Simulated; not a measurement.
Bk, 97 electrons, occupied as [Rn] 5f9 7s2.

All-electron calculation, scalar-relativistic Kohn-Sham, HCTH/407, spin-polarised, spherical densities, point nucleus; open shells are filled with parallel spins first (spin-orbit coupling, left out, can overturn this in heavy ions). Program: a radial shooting solver on a logarithmic mesh with Libxc functionals.

Energy parts (eV):
| part | energy |
|---|---|
| total | -873312.49 |
| kinetic | 1054632.65 |
| electron-nucleus | -2236188.49 |
| Hartree | 322856.46 |
| exchange-correlation | -14613.11 |

Orbitals (lengths in bohr, moments of r in powers of bohr; r(max) is where P^2 peaks; r(90%) holds 90 % of the orbital's charge):
orbital  occ.  eigenvalue (eV)      <r^2>  r(90%)    r(max)
1s up       1        -132336.8  0.0002239  0.0234  0.007337
1s down     1        -132336.8  0.0002239  0.0234  0.007337
2s up       1        -25273.31   0.003322  0.0827   0.04437
2s down     1        -25273.27   0.003322  0.0827   0.04437
2p up       3        -20556.48   0.003068  0.0819   0.03857
2p down     3        -20556.44   0.003068  0.0819   0.03857
3s up       1        -6491.519    0.02130   0.200    0.1261
3s down     1        -6490.863    0.02130   0.200    0.1261
3p up       3        -5199.569    0.02339   0.212    0.1303
3p down     3        -5198.876    0.02339   0.212    0.1303
3d up       5        -4177.369    0.01956   0.200    0.1067
3d down     5        -4176.814    0.01956   0.200    0.1067
4s up       1        -1705.081    0.09712   0.419    0.2799
4s down     1        -1704.640    0.09713   0.419    0.2799
4p up       3        -1284.095     0.1152   0.459    0.3020
4p down     3        -1283.717     0.1152   0.459    0.3020
4d up       5        -894.9453     0.1248   0.486    0.3044
4d down     5        -894.5235     0.1247   0.486    0.3045
4f up       7        -493.6428     0.1198   0.494    0.2614
4f down     7        -492.9963     0.1197   0.493    0.2614
5s up       1        -387.7991     0.4031   0.846    0.5735
5s down     1        -385.7086     0.4015   0.844    0.5728
5p up       3        -254.5346     0.5183   0.965    0.6407
5p down     3        -251.8149     0.5157   0.963    0.6396
5d up       5        -123.7173     0.7062    1.15    0.7172
5d down     5        -120.4328     0.7027    1.14    0.7151
5f up       7          -5.4929      1.824    1.95    0.8938
5f down     2          -2.2832      2.147    2.12    0.8922
6s up       1         -56.2550      1.948    1.88     1.207
6s down     1         -53.0692      1.989    1.90     1.211
6p up       3         -24.9986      3.130    2.41     1.461
6p down     3         -22.7850      3.275    2.48     1.478
6d up       0          -1.1416      18.44    6.65     2.296
6d down     0          -0.7435      25.24    7.71     2.532
7s up       1          -3.9925      18.54    6.08     3.289
7s down     1          -3.7967      19.48    6.21     3.404
7p up       0          -1.0938      46.28    9.32     5.760
7p down     0          -1.0260      49.46    9.74     5.651

The highest occupied level is 5f down at -2.283 eV. Spin moment in Bohr magnetons: 5. For comparison, the ionisation energy in NIST's Atomic Spectra Database is 6.198 eV (measured). In exact Kohn-Sham theory the highest level is minus the ionisation energy, but local and semilocal functionals leave it too shallow, through self-interaction and a potential that decays too fast; potentials with the right tail come closer. The density falls to 0.001 e/bohr^3 at r = 5.09 bohr. Summed over all electrons, <r^2> = 93.39 bohr^2, which gives a Langevin (diamagnetic) susceptibility term of -74 x 10^-6 cm^3/mol.

Time and hardware: the run behind this took 0.62 s of wall time on one thread (processor not recorded).
